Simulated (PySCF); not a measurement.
Hydroxymethyl radical (CH2OH), doublet, geometry from GFN2-xTB.

The PySCF input:
```python
from pyscf import gto, scf, mp

mol = gto.M(
    atom='''
C    -0.634119    0.245346    0.097239
O     0.590776   -0.335222   -0.063726
H    -1.457005   -0.424712   -0.044856
H    -0.748046    1.304954   -0.034532
H     1.283558    0.329461    0.005765
''',
    basis='def2-tzvp',
    charge=0,
    spin=1,
    verbose=4,
)

mf = scf.UHF(mol)
mf.kernel()

pt = mp.MP2(mf, frozen=2)
pt.kernel()
print('E(MP2) = %.10f' % pt.e_tot)
```

Q: What does this run give for the SCF-reference Mulliken (on the basis functions themselves) charges in atom order, total energy?

A: 
```json
{
  "SCF-reference Mulliken (on the basis functions themselves) charges in atom order": "C1 -0.09, O2 -0.49, H3 0.12, H4 0.11, H5 0.34",
  "total_energy": "-114.8487 Eh"
}
```

These values belong to the state on which the SCF converged, which isn't shown to be the lowest.
